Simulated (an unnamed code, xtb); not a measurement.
# Relative energy of two isomers of CH6ClGaSi

Structure X is `C[SiH2][GaH][Cl]`, a singlet and structure Y is `[CH3][Ga]([SiH3])[Cl]`, a singlet. Both are isolated molecules in the gas phase, relaxed with BLYP-D3(BJ)/def2-SVP; each stands in its lowest conformer found.

X (Å):

```yaml
atoms:
  - { symbol: C, position_ang: [1.0585, 0.5691, 1.4661] }
  - { symbol: Cl, position_ang: [0.4294, -1.8322, -1.5455] }
  - { symbol: Ga, position_ang: [-0.7921, -2.2059, 0.2607] }
  - { symbol: Si, position_ang: [-0.4573, -0.4768, 1.9354] }
  - { symbol: H, position_ang: [1.9779, -0.0488, 1.4903] }
  - { symbol: H, position_ang: [1.1886, 1.4215, 2.1627] }
  - { symbol: H, position_ang: [0.9458, 0.9619, 0.4365] }
  - { symbol: H, position_ang: [-0.2950, -1.0990, 3.2958] }
  - { symbol: H, position_ang: [-1.7018, 0.3700, 1.9795] }
  - { symbol: H, position_ang: [-1.6677, -3.5192, 0.1234] }
```

Y (Å):

```xyz
10

C     2.0718    0.9851   -2.0302
Cl   -0.7327    2.7310   -3.1968
Ga    0.0996    0.8971   -2.2813
Si   -1.6097   -0.7677   -1.8071
H     2.3085    1.8330   -1.3558
H     2.5514    1.1861   -3.0093
H     2.4816    0.0502   -1.6026
H    -1.0302   -2.0101   -1.1910
H    -2.6236   -0.1922   -0.8595
H    -2.3112   -1.1476   -3.0802
```

Estimate which is lower in electronic energy at CCSD(T)/def2-SVP + ΔMP2/def2-TZVPP, and by roughly how much.

Too close to call at this level: CCSD(T)/def2-SVP + ΔMP2/def2-TZVPP gives E(Y) − E(X) = −0.041 eV.

How the difference moves with the method:

| level | geometry | E(Y) − E(X) (eV) | departure from the last row (eV) | job, with rough time for the two |
| --- | --- | --- | --- | --- |
| GFN2-xTB | GFN2-xTB | −0.035 | +0.006 | optimisation |
| HF/STO-3G | GFN2-xTB | −0.026 | +0.015 | single point, 1.4 s |
| r2SCAN-D4/def2-SVP | GFN2-xTB | −0.049 | −0.008 | single point, 4.6 s |
| BLYP-D3(BJ)/def2-SVP | BLYP-D3(BJ)/def2-SVP | +0.005 | +0.046 | optimisation, 2.5 min |
| HF/def2-SVP | BLYP-D3(BJ)/def2-SVP | +0.001 | +0.042 | part of the CCSD(T) run |
| MP2/def2-SVP | BLYP-D3(BJ)/def2-SVP | −0.047 | −0.006 | part of the CCSD(T) run |
| CCSD(T)/def2-SVP | BLYP-D3(BJ)/def2-SVP | −0.040 | +0.001 | single point |
| CCSD(T)/def2-SVP + ΔMP2/def2-TZVPP | BLYP-D3(BJ)/def2-SVP | −0.041 |  | single point, 38 s |

As drawn, Y has 1 C–Ga, 1 Si–H in place of 1 C–Si, 1 Ga–H.

The largest departure from CCSD(T)/def2-SVP + ΔMP2/def2-TZVPP is that of BLYP-D3(BJ)/def2-SVP, 0.046 eV. The last row adds to CCSD(T) the change of the MP2 difference between the two basis sets, here −0.001 eV.

With harmonic frequencies from BLYP-D3(BJ)/def2-SVP (ideal gas, rigid rotor, one conformer each, 298.15 K, 1 atm): on the last row, ΔE + ΔZPE = −0.053 eV. A mode under 50 cm⁻¹ makes harmonic enthalpies and free energies unreliable, so none is given.

The correlated steps freeze 20 core orbitals; the filled d shell of Ga is correlated, in a basis made for valence electrons. Codes used: unnamed code, xtb 6.7.1; the last row on 2 threads of Intel(R) Xeon(R) Platinum 8259CL CPU @ 2.50GHz (Skylake/Cascade Lake) on a shared host.

Wall times with 10 atoms in the input: unnamed code (12 runs), 0.58 s to 1.8 min each. They ran on 2 threads of Intel Xeon Platinum 8259CL (Skylake/Cascade Lake). The times give a sense of scale. The machines were shared, and the unnamed code was a development build.
